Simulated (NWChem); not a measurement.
|  | SMILES | formula | geometry optimised at |
|---|---|---|---|
| A | [OH][Al]([OH])[SH] | AlH3SO2 | PBE0/def2-SVP |
| B | [OH][Ga]([OH])[SH] | GaH3SO2 | PBE0/def2-SVP |
| C | OB(O)S | BH3SO2 | PBE0/def2-SVP |
| D | [OH][In]([OH])[SH] | InH3SO2 | PBE0/def2-SVP |

Q: Rank by static isotropic polarisability, lowest first, as NWChem gives it at B3LYP/def2-SVPD; def2 core potentials past Kr. Flexible species stand in one conformer each, which need not be the lowest.

A: C (45.1 bohr³), A (54.0 bohr³), B (57.5 bohr³), D (67.5 bohr³)
